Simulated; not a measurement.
Cost and result up the ladder for Ti(OtBu)F3 (C₄H₉F₃OTi) (18 atoms). Total charge 0; singlet. Geometry: r2SCAN-D4/def2-SVP.

```xyz
18

Ti    1.639   -1.791    0.906
O     0.281   -0.746    0.576
C    -0.396    0.319   -0.110
C    -0.412   -0.034   -1.595
C    -1.807    0.389    0.468
C     0.388    1.602    0.157
H    -0.929    0.749   -2.172
H     0.615   -0.130   -1.981
H    -0.934   -0.989   -1.757
H    -2.334   -0.563    0.309
H    -2.380    1.193   -0.018
H    -1.769    0.589    1.549
H     1.421    1.506   -0.210
H     0.423    1.812    1.237
H    -0.086    2.456   -0.350
F     1.254   -2.862    2.237
F     3.026   -0.793    1.293
F     2.003   -2.708   -0.542
```

The program on 4 threads of Arm Neoverse V1 on a shared host. Times are rough, and most runs start from the orbitals of an earlier one. ωB97X-V/def2-TZVP serves as the yardstick here, not as an exact answer. Differences are given only for rows in sets of like size (and for xTB, whose basis is part of the method), since another set adds its own error. Binding counts from free atoms at the same level (Ti triplet, O triplet, C triplet, H doublet, F doublet; other spins of the atoms weren't run), without zero-point energy or a counterpoise term.

Correlated methods freeze 13 core orbitals; core or outer-core shells of Ti are correlated, in sets that lack core-valence functions.

Correlated methods converge slowly with the basis.

```json
{"level": "PBE-D4/def2-SVP", "functions": "188", "binding energy per atom (eV)": "4.62", "difference from ωB97X-V/def2-TZVP (eV)": "–"}
{"level": "PBE0-D4/def2-TZVPD", "functions": "437", "binding energy per atom (eV)": "4.41", "difference from ωB97X-V/def2-TZVP (eV)": "0.01"}
{"level": "PBE0-D4/def2-TZVP", "functions": "347", "binding energy per atom (eV)": "4.40", "difference from ωB97X-V/def2-TZVP (eV)": "0.00"}
{"level": "PBE0-D4/def2-SVP", "functions": "188", "binding energy per atom (eV)": "4.45", "difference from ωB97X-V/def2-TZVP (eV)": "–"}
{"level": "MP2/def2-TZVP", "functions": "347", "binding energy per atom (eV)": "4.38", "difference from ωB97X-V/def2-TZVP (eV)": "-0.02"}
{"level": "ωB97X-V/def2-TZVP", "functions": "347", "binding energy per atom (eV)": "4.40", "difference from ωB97X-V/def2-TZVP (eV)": "0.00"}
```

(1) Estimate how long each takes.

Results:

(1) PBE-D4/def2-SVP 3.7 s; PBE0-D4/def2-SVP 5.5 s; PBE0-D4/def2-TZVP 13 s; MP2/def2-TZVP 16 s; PBE0-D4/def2-TZVPD 22 s; ωB97X-V/def2-TZVP 28 s. On shared hardware such times vary by a factor of up to 3.
